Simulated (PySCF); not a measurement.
One of the candidates below gave these computed data.

All candidates are C7H11NO.

| technique | computed result |
| --- | --- |
| Rotational structure | rotational constants A, B, C: 2.076, 1.251, 0.839 GHz [GFN2-xTB] |
| 13C NMR | chemical shifts (computed TMS as zero) by class: 155.6 (1 C), 86.2 (1 C), 80.8 (1 C), 55.1 (1 C), 31.2 (1 C), 25.8 (1 C), 13.2 (1 C) ppm [GIAO PBE0/pcSseg-1] |
| 1H NMR | chemical shifts (computed TMS as zero) by class: 3.42 (2 H), 3.15 (3 H), 2.48 (1 H), 1.67 (2 H), 0.98 (3 H) ppm [GIAO PBE0/pcSseg-1] |
| Dipole | 4.20 D [PBE0/pcSseg-1] |
| NMR, other nuclei | isotropic shieldings of nuclei other than C and H, by class: 127 (1 N), -95 (1 O) ppm [GIAO PBE0/pcSseg-1] |

The electronic properties come from PySCF, for the isolated species, density fitting. Levels stand in brackets. The structure is a single GFN2-xTB conformer in the gas phase; no vibrational or solvent corrections. NMR values are class means; diastereotopic atoms form classes of their own.

Problem. Which candidate is it?
A. `NC[C@@H]1CC=CC(=O)C1`
B. `C#CCCCNC(C)=O`
C. `N#C[C@H]1CCCCCO1`
D. `C#CC(=O)N(C)CCC`

Solution. D. It is `C#CC(=O)N(C)CCC`. Numbering: `[CH:1]#[C:2][C:3](=[O:4])[N:5]([CH3:6])[CH2:7][CH2:8][CH3:9]`. Its formula, C7H11NO, gives 3 degrees of unsaturation: 0 rings and 3 π bonds in the structure found. 7 carbons fall into 7 classes; from least to most shielded: amide carbonyl carbon [C3] (155.6 ppm), terminal alkyne carbon [C1] (86.2 ppm), alkyne carbon [C2] (80.8 ppm), sp3 carbon bound to nitrogen [C7] (55.1 ppm), N-methyl carbon [C6] (31.2 ppm), chain CH2 carbon [C8] (25.8 ppm), methyl carbon [C9] (13.2 ppm). Hydrogen classes from least to most shielded: 2 H on an sp3 carbon bound to nitrogen, C7 (3.42 ppm, a mean of values up to 1.4 ppm apart in this geometry), 3 H on an N-methyl carbon, C6 (3.15 ppm, a mean of values up to 2.6 ppm apart in this geometry), 1 H on a terminal alkyne carbon, C1 (2.48 ppm), 2 H on a chain CH2 carbon, C8 (1.67 ppm), 3 H on a methyl carbon, C9 (0.98 ppm, a mean of values up to 0.5 ppm apart in this geometry). The other shieldings belong to: 127 ppm, amide nitrogen [N5]; -95 ppm, amide oxygen [O4]. The optimised geometry has point group C1 and is an asymmetric top.

The others, at the same levels:
- `N#C[C@H]1CCCCCO1` fails: its computed 13C shifts are 124.8 (1 C), 68.9 (1 C), 66.8 (1 C), 40.4 (1 C), 35.8 (1 C), 34.8 (1 C), 27.4 (1 C) ppm, 1H shifts are 4.37 (1 H), 4.08 (1 H), 3.61 (1 H), 2.31 (1 H), 2.03 (1 H), 1.86 (1 H), 1.82 (1 H), 1.67 (1 H), 1.64 (1 H), 1.53 (1 H), 1.18 (1 H) ppm and rotational constant A is 2.917 GHz (against 2.076 GHz).
- `C#CCCCNC(C)=O` fails: its computed 13C shifts are 168.8 (1 C), 89.0 (1 C), 76.0 (1 C), 40.6 (1 C), 34.4 (1 C), 24.4 (1 C), 18.5 (1 C) ppm, 1H shifts are 4.48 (1 H), 3.68 (2 H), 2.33 (2 H), 1.88 (3 H), 1.48 (2 H), 1.42 (1 H) ppm and rotational constant A is 4.594 GHz (against 2.076 GHz).
- `NC[C@@H]1CC=CC(=O)C1` fails: its computed 13C shifts are 201.6 (1 C), 159.1 (1 C), 136.9 (1 C), 54.1 (1 C), 47.2 (1 C), 42.7 (1 C), 35.8 (1 C) ppm, 1H shifts are 7.40 (1 H), 6.18 (1 H), 3.35 (1 H), 3.29 (1 H), 2.51 (1 H), 2.19 (1 H), 1.92 (1 H), 1.91 (1 H), 1.69 (1 H), 0.48 (2 H) ppm and rotational constant A is 3.263 GHz (against 2.076 GHz).

Each candidate is one conformer, not necessarily the lowest. The conformers computed, where there is a choice (atom-mapped SMILES and torsion angles):
- `[CH:1]#[C:2][C:3](=[O:4])[N:5]([CH3:6])[CH2:7][CH2:8][CH3:9]`: C2–C3–N5–C6 178°, C3–N5–C7–C8 87°, N5–C7–C8–C9 180°
- `[CH:1]#[C:2][CH2:3][CH2:4][CH2:5][NH:6][C:7]([CH3:8])=[O:9]`: C2–C3–C4–C5 66°, C3–C4–C5–N6 -178°, C4–C5–N6–C7 -104°, C5–N6–C7–C8 178°

The conformers of `N#C[C@H]1CCCCCO1` and `NC[C@@H]1CC=CC(=O)C1` aren't listed.

Timing: 4 timed runs behind this (PBE0/pcSseg-1 NMR shielding; inputs of 20 atoms) took 35 to 40 s of wall time each, on one thread of Arm Neoverse V2 (where recorded). Some hosts were shared with other jobs, which can slow a run.
